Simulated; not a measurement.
The numbers below are computed, except where a source is named.
Neutral rutherfordium, 104 electrons, occupied as [Rn] 5f14 6d2 7s2.

Level of theory: scalar-relativistic Kohn-Sham, PBEsol, spin-polarised, spherical densities, finite nucleus; open shells are filled with parallel spins first (spin-orbit coupling, left out, can overturn this in heavy ions); Fermi nuclear charge, rms radius 5.95 fm (estimated from 0.836 A^(1/3) + 0.57 fm) (a radial shooting solver on a logarithmic mesh with Libxc functionals).

Energy parts (hartree):
total: -38452.1887
kinetic: 48084.7724
electron-nucleus: -99985.0710
Hartree: 14032.1095
exchange-correlation: -583.9997

Orbitals (lengths in bohr, moments of r in powers of bohr; r(90%) holds 90 % of the orbital's charge):
orbital  occ.  eigenvalue (hartree)  r(90%)
1s up       1             -5791.559  0.0212
1s down     1             -5791.559  0.0212
2s up       1             -1138.114  0.0742
2s down     1             -1138.113  0.0742
2p up       3             -897.0052  0.0752
2p down     3             -897.0044  0.0752
3s up       1             -298.2338   0.180
3s down     1             -298.2337   0.180
3p up       3             -233.0761   0.194
3p down     3             -233.0759   0.194
3d up       5             -187.0173   0.184
3d down     5             -187.0169   0.184
4s up       1             -81.24990   0.374
4s down     1             -81.24931   0.374
4p up       3             -60.08398   0.414
4p down     3             -60.08342   0.414
4d up       5             -42.53298   0.437
4d down     5             -42.53230   0.437
4f up       7             -25.24478   0.436
4f down     7             -25.24420   0.436
5s up       1             -19.23841   0.739
5s down     1             -19.23709   0.739
5p up       3             -12.35542   0.851
5p down     3             -12.35442   0.851
5d up       5              -6.22023   0.997
5d down     5              -6.21926   0.997
5f up       7              -0.64020    1.49
5f down     7              -0.63425    1.48
6s up       1              -2.83712    1.62
6s down     1              -2.82692    1.62
6p up       3              -1.23583    2.12
6p down     3              -1.21287    2.11
6d up       2              -0.09324    4.51
6d down     0              -0.05710    4.85
7s up       1              -0.22891    4.76
7s down     1              -0.19270    4.93

The highest occupied level is 6d up at -2.537 eV. The spin density at the nucleus is -1.67 e/bohr^3 (1s 0.03, 2s -1.22, 3s 0.54, 4s 0.49, 5s 0.70, 6s -33.49, 7s 31.29). For comparison, the ionisation energy in NIST's Atomic Spectra Database is 6.02 eV (theoretical). In exact Kohn-Sham theory the highest level is minus the ionisation energy, but local and semilocal functionals leave it too shallow, through self-interaction and a potential that decays too fast; potentials with the right tail come closer. Spin moment in Bohr magnetons: 2.

The calculation behind this took 0.36 s (wall time) on one thread (processor not recorded).
